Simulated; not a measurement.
## Nudged elastic band run: H7N3Si

Input file:

```yaml
crystal:
  periodic: [false, false, false]
  atoms:
    - { symbol: Si, position_ang: [0.046718, -0.02297, 0.232041] }
    - { symbol: H, position_ang: [-0.218362, -0.250378, 1.689952] }
    - { symbol: "N", position_ang: [1.76477, 0.177497, 0.163319] }
    - { symbol: H, position_ang: [2.357158, -0.332997, 0.807453] }
    - { symbol: H, position_ang: [2.233837, 0.334111, -0.721938] }
    - { symbol: "N", position_ang: [-0.565821, 1.375809, -0.568836] }
    - { symbol: H, position_ang: [-1.557723, 1.448725, -0.760834] }
    - { symbol: H, position_ang: [-0.14943, 2.280555, -0.384715] }
    - { symbol: "N", position_ang: [-0.780172, -1.335482, -0.53589] }
    - { symbol: H, position_ang: [-0.8334, -2.236505, -0.07572] }
    - { symbol: H, position_ang: [-0.762875, -1.438366, -1.544531] }
basis:
  gaussian: { orbitals: def2-SVP }
hamiltonian:
  xc: pbe0
neb:
  order_check: false
  images: 5
  f_tol: 0.05
  max_iterations: 60
  final_atoms:
    - { symbol: Si, position_ang: [-1.0655015, 0.05840108, 0.50612727] }
    - { symbol: H, position_ang: [1.91888317, 0.00708711, 1.61760451] }
    - { symbol: "N", position_ang: [2.22516171, -0.03532896, 0.64596119] }
    - { symbol: H, position_ang: [1.75789266, -0.84880744, 0.24651135] }
    - { symbol: H, position_ang: [1.79516036, 0.76771902, 0.1877519] }
    - { symbol: "N", position_ang: [-0.82172022, 1.33920261, -0.63436127] }
    - { symbol: H, position_ang: [-0.67130375, 1.26263811, -1.63651704] }
    - { symbol: H, position_ang: [-0.88828821, 2.30632007, -0.33923076] }
    - { symbol: "N", position_ang: [-0.91237748, -1.30651014, -0.54878801] }
    - { symbol: H, position_ang: [-1.04435009, -2.24541811, -0.19141016] }
    - { symbol: H, position_ang: [-0.75885665, -1.30530434, -1.55334798] }
  initial_path:
    images:
      - { positions_ang: [[0.046718, -0.02297, 0.232041], [-0.218362, -0.250378, 1.689952], [1.76477, 0.177497, 0.163319], [2.357158, -0.332997, 0.807453], [2.233837, 0.334111, -0.721938], [-0.565821, 1.375809, -0.568836], [-1.557723, 1.448725, -0.760834], [-0.14943, 2.280555, -0.384715], [-0.780172, -1.335482, -0.53589], [-0.8334, -2.236505, -0.07572], [-0.762875, -1.438366, -1.544531]] }
      - { positions_ang: [[0.03089369, -0.0163539, 0.15445514], [0.12505949, -0.17218913, 1.60885508], [1.82625096, 0.12006297, 0.28442851], [2.38995972, -0.52414701, 0.65043218], [2.30394405, 0.53249074, -0.35830386], [-0.66606469, 1.41159048, -0.57639842], [-1.66674379, 1.44044241, -0.80057206], [-0.21726335, 2.32327462, -0.47223814], [-0.80121979, -1.3858875, -0.56746256], [-1.01453409, -2.19633828, -0.03880466], [-0.7755822, -1.53294639, -1.5840902]] }
      - { positions_ang: [[0.01506939, -0.0097378, 0.07686928], [0.46848097, -0.09400025, 1.52775816], [1.88773192, 0.06262894, 0.40553803], [2.42276145, -0.71529703, 0.49341135], [2.37405109, 0.73087048, 0.00533029], [-0.76630839, 1.44737196, -0.58396085], [-1.77576458, 1.43215982, -0.84031012], [-0.28509671, 2.36599424, -0.55976129], [-0.82226759, -1.436293, -0.59903513], [-1.19566817, -2.15617156, -0.00188933], [-0.78828939, -1.62752678, -1.6236494]] }
      - { positions_ang: [[-0.00075492, -0.0031217, -0.00071658], [0.81190246, -0.01581138, 1.44666124], [1.94921289, 0.0051949, 0.52664754], [2.45556317, -0.90644704, 0.33639053], [2.44415814, 0.92925021, 0.36896443], [-0.86655208, 1.48315343, -0.59152327], [-1.88478536, 1.42387722, -0.88004819], [-0.35293006, 2.40871386, -0.64728443], [-0.84331538, -1.4866985, -0.63060769], [-1.37680226, -2.11600484, 0.03502601], [-0.80099659, -1.72210717, -1.66320859]] }
      - { positions_ang: [[-0.35567045, 0.01738589, 0.16823137], [1.18089603, -0.00817855, 1.50364233], [2.04119583, -0.00831305, 0.56641875], [2.22300633, -0.88723384, 0.3064308], [2.22782555, 0.87540648, 0.30856026], [-0.85160813, 1.43516983, -0.6058026], [-1.48029149, 1.37013085, -1.13220447], [-0.53138277, 2.3745826, -0.54459987], [-0.86633608, -1.42663571, -0.60333446], [-1.26598487, -2.15914259, -0.04045272], [-0.78694994, -1.5831729, -1.62658839]] }
      - { positions_ang: [[-0.71058597, 0.03789348, 0.33717932], [1.5498896, -0.00054572, 1.56062342], [2.13317877, -0.021821, 0.60618997], [1.99044949, -0.86802064, 0.27647107], [2.01149295, 0.82156275, 0.24815608], [-0.83666417, 1.38718622, -0.62008194], [-1.07579762, 1.31638448, -1.38436075], [-0.70983549, 2.34045133, -0.44191531], [-0.88935678, -1.36657293, -0.57606124], [-1.15516748, -2.20228035, -0.11593144], [-0.7729033, -1.44423862, -1.58996818]] }
      - { positions_ang: [[-1.0655015, 0.05840108, 0.50612727], [1.91888317, 0.00708711, 1.61760451], [2.22516171, -0.03532896, 0.64596119], [1.75789266, -0.84880744, 0.24651135], [1.79516036, 0.76771902, 0.1877519], [-0.82172022, 1.33920261, -0.63436127], [-0.67130375, 1.26263811, -1.63651704], [-0.88828821, 2.30632007, -0.33923076], [-0.91237748, -1.30651014, -0.54878801], [-1.04435009, -2.24541811, -0.19141016], [-0.75885665, -1.30530434, -1.55334798]] }
```

Command:

```bash
$ dft run input.yaml --threads 2 --pin off --max-ram 3072MiB --backend cpu --events-out ev --progress --plain --runs-dir out
```

Output, in part (warnings, iteration lines, the closing report on the highest movable image, with atoms numbered from 0):

```
NEB end point (image 0): max|allowed force component| = 6.595e-3 eV/Å (the criterion of neb.relax_end_points is 1.000e-2)
NEB end point (image 6): max|allowed force component| = 1.682e-2 eV/Å (the criterion of neb.relax_end_points is 1.000e-2)
NEB iter   1: max|band force component| = 1.779e1 eV/Å  barrier→ = 5.8086 eV  barrier← = 4.1631 eV  Δτ_max = 0.1972 Å  (176 SCF iters)
NEB iter   2: max|band force component| = 4.133e0 eV/Å  barrier→ = 3.3567 eV  barrier← = 1.7113 eV  Δτ_max = 0.2000 Å  (143 SCF iters)
NEB iter   3: max|band force component| = 1.260e0 eV/Å  barrier→ = 3.2909 eV  barrier← = 1.6455 eV  Δτ_max = 0.2000 Å  (135 SCF iters)
NEB iter   4: max|band force component| = 1.474e0 eV/Å  barrier→ = 3.1599 eV  barrier← = 1.5144 eV  Δτ_max = 0.1039 Å  (134 SCF iters)
NEB iter   5: max|band force component| = 7.488e-1 eV/Å  barrier→ = 2.9837 eV  barrier← = 1.3383 eV  Δτ_max = 0.1005 Å  (133 SCF iters)
NEB iter   6: max|band force component| = 5.100e-1 eV/Å  barrier→ = 2.6781 eV  barrier← = 1.0326 eV  Δτ_max = 0.1014 Å  (132 SCF iters)
NEB iter   7: max|band force component| = 5.812e-1 eV/Å  barrier→ = 2.3245 eV  barrier← = 0.6791 eV  Δτ_max = 0.0500 Å  (129 SCF iters)
NEB iter   8: max|band force component| = 2.726e0 eV/Å  barrier→ = 2.2927 eV  barrier← = 0.6472 eV  CI = image 3  Δτ_max = 0.0501 Å  (122 SCF iters)
NEB iter   9: max|band force component| = 2.754e0 eV/Å  barrier→ = 2.5245 eV  barrier← = 0.8790 eV  CI = image 3  Δτ_max = 0.0972 Å  (128 SCF iters)
NEB iter  10: max|band force component| = 2.519e0 eV/Å  barrier→ = 2.7842 eV  barrier← = 1.1387 eV  CI = image 3  Δτ_max = 0.2000 Å  (131 SCF iters)
NEB iter  11: max|band force component| = 9.857e-1 eV/Å  barrier→ = 3.2315 eV  barrier← = 1.5861 eV  CI = image 3  Δτ_max = 0.1468 Å  (135 SCF iters)
NEB iter  12: max|band force component| = 3.530e-1 eV/Å  barrier→ = 3.2313 eV  barrier← = 1.5859 eV  CI = image 3  Δτ_max = 0.1441 Å  (125 SCF iters)
NEB iter  13: max|band force component| = 4.028e-1 eV/Å  barrier→ = 3.2107 eV  barrier← = 1.5653 eV  CI = image 3  Δτ_max = 0.0775 Å  (122 SCF iters)
NEB iter  14: max|band force component| = 1.349e-1 eV/Å  barrier→ = 3.2057 eV  barrier← = 1.5603 eV  CI = image 3  Δτ_max = 0.0194 Å  (125 SCF iters)
NEB iter  15: max|band force component| = 9.777e-2 eV/Å  barrier→ = 3.2044 eV  barrier← = 1.5589 eV  CI = image 3  Δτ_max = 0.0594 Å  (122 SCF iters)
NEB iter  16: max|band force component| = 7.314e-2 eV/Å  barrier→ = 3.2040 eV  barrier← = 1.5585 eV  CI = image 3  Δτ_max = 0.0172 Å  (121 SCF iters)
NEB iter  17: max|band force component| = 3.630e-2 eV/Å  barrier→ = 3.2037 eV  barrier← = 1.5582 eV  CI = image 3  Δτ_max = 0.0000 Å  (244 SCF iters)
Total energy: -12446.38645296 eV, -457.3962656827 hartree
Atom 0 at    -0.262247     0.039661     0.363062 Å, force     0.008152     0.009428     0.013956 eV/Å
Atom 1 at     0.873611    -0.008887     1.538312 Å, force    -0.013353    -0.005683    -0.016904 eV/Å
Atom 2 at     1.669414     0.002157     0.394139 Å, force    -0.014403    -0.000249     0.008871 eV/Å
Atom 3 at     2.162370    -0.851226     0.123862 Å, force     0.007902     0.001454    -0.005943 eV/Å
Atom 4 at     2.225668     0.834614     0.187354 Å, force     0.007951    -0.001631     0.000221 eV/Å
Atom 5 at    -0.591792     1.362762    -0.742525 Å, force    -0.006504     0.012175    -0.011822 eV/Å
Atom 6 at    -1.523069     1.341505    -1.151687 Å, force    -0.000712    -0.008703     0.003026 eV/Å
Atom 7 at    -0.417348     2.303863    -0.401244 Å, force     0.006244    -0.003663     0.003537 eV/Å
Atom 8 at    -0.818665    -1.351297    -0.493485 Å, force     0.011699    -0.002904     0.007626 eV/Å
Atom 9 at    -1.079224    -2.206350    -0.021660 Å, force    -0.003592    -0.000502    -0.003253 eV/Å
Atom 10 at    -0.704018    -1.466804    -1.495827 Å, force    -0.003383     0.000278     0.000683 eV/Å
Dipole moment:     0.187458    -0.044042    -0.243979 e Å
```

The forces met the threshold. Neighbouring images differ by up to 2.6 eV, so the band resolves the path poorly. A vibrational analysis at the climbing image gives 2 clearly imaginary modes (1505i, 169i cm⁻¹): a point of higher order, so a lower path passes nearby. The orbitals stay closed-shell, which can raise the energy where a bond breaks towards radicals; this wasn't checked here.

Final band (atoms are numbered from 1 in the order of the input):

| image | path coordinate (Å) | energy (kJ/mol) | Si1–H2 (Å) | Si1–N3 (Å) | H2–N3 (Å) |
| --- | --- | --- | --- | --- | --- |
| 0 | 0.00 | 0.0 | 1.50 | 1.73 | 2.54 |
| 1 | 0.90 | 9.7 | 1.50 | 1.73 | 2.64 |
| 2 | 1.79 | 59.9 | 1.50 | 1.74 | 2.33 |
| 3 | 2.69 | 309.1 | 1.64 | 1.93 | 1.39 |
| 4 | 3.50 | 175.6 | 2.37 | 2.16 | 1.02 |
| 5 | 4.31 | 172.4 | 2.57 | 2.95 | 1.02 |
| 6 | 5.11 | 158.8 | 3.19 | 3.29 | 1.02 |

Time of the run: 2.8 min on 2 threads of Arm Neoverse V2, with other jobs on the host, peak memory 0.19 GiB.
